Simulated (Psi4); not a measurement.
Here is a job for Psi4.
```
memory 2 GB

molecule mol {
0 1
  Cl   -0.000000   -0.000000   -0.070946
  H     0.000000    0.000000    1.206076
}

set basis aug-cc-pvdz
set reference uhf
set stability_analysis follow
set scf_type pk

energy('scf')
print_variables()
```

Task: Give the dipole moment at the level HF/aug-cc-pVDZ run with Psi4.

Result: 1.24 D

Task: Predict the nuclear repulsion energy from HF/aug-cc-pVDZ.

Result: 7.0445 Eh

Task: Give the number of basis functions at the level HF/aug-cc-pVDZ.

Result: 36
